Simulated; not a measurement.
Reactions of FH$_{5}$OSi$_{2}$ (`F[SiH2]O[SiH3]`).

Computed with an electronic-structure code on PBE0-D4/def2-TZVP structures; ΔE is electronic, products minus reactants. CBS: MP2 limit from def2 TZ/QZ plus the TZ coupled-cluster correction, frozen cores. This one scheme is used for every species. No spin–orbit coupling; open shells (•) take unrestricted orbitals. def2 core potentials past Kr. For Se, Te outer-core shells are correlated without core-valence functions, which leaves a few kJ/mol of doubt a bond. Scalar relativity is left out up to krypton. Each species was taken in one conformer, which may not be the lowest.

Order these by ΔE at CCSD(T)/CBS, lowest first. (An estimate is asked.)
A. `F[SiH2]O[SiH3]` + `[SiH3][SiH2][TeH]` → `F[SiH2]O[SiH2][SiH3]` + `[SiH3][TeH]`
B. `F[SiH2]O[SiH3]` + `CC/C(F)=C\F` → `CC[SiH2]O[SiH3]` + `FC=C(F)F`
C. `F[SiH2]O[SiH3]` + `PP` → `F[SiH2]P` + `[SiH3]OP`
D. `F[SiH2]O[SiH3]` + `NC[SeH]` → `F[SiH]([SeH])O[SiH3]` + CH₃NH₂
E. `F[SiH2]O[SiH3]` + `N[CH2][ZnH]` → `N[CH2][Zn][SiH3]` + `O[SiH2]F`
F. `F[SiH2]O[SiH3]` + `CC(O)N[SiH3]` → `[SiH3]N[SiH2]O[SiH3]` + `CC(O)F`
G. `F[SiH2]O[SiH3]` + `[CH3]`• → `F[SiH2]O[SiH2]`• + CH₄
H. `F[SiH2]O[SiH3]` + `CCCCF` → `F[SiH](F)O[SiH3]` + `CCCC`

H (-58.5 kcal/mol), D (-26.7 kcal/mol), G (-13.8 kcal/mol), A (+3.1 kcal/mol), F (+16.9 kcal/mol), E (+20.1 kcal/mol), C (+30.6 kcal/mol), B (+53.5 kcal/mol).

Largest T1 diagnostic: 0.014, for `N[CH2][Zn][SiH3]`.

Wall-clock times of runs on species here (4 to 15 atoms): PBE0-D4/def2-TZVP relaxation (25 runs), 0.85 s to 4 min each on 2 to 4 threads, plus one NVIDIA H100 GPU for 2 of the runs; PBE0-D4/def2-TZVP vibrational analysis (21 runs), 1.7 s to 3.9 min each on 2 to 4 threads. They ran on various AMD EPYC, Arm Neoverse and Intel Xeon processors (where recorded). Some hosts and some GPUs were shared, and the program was a development build.
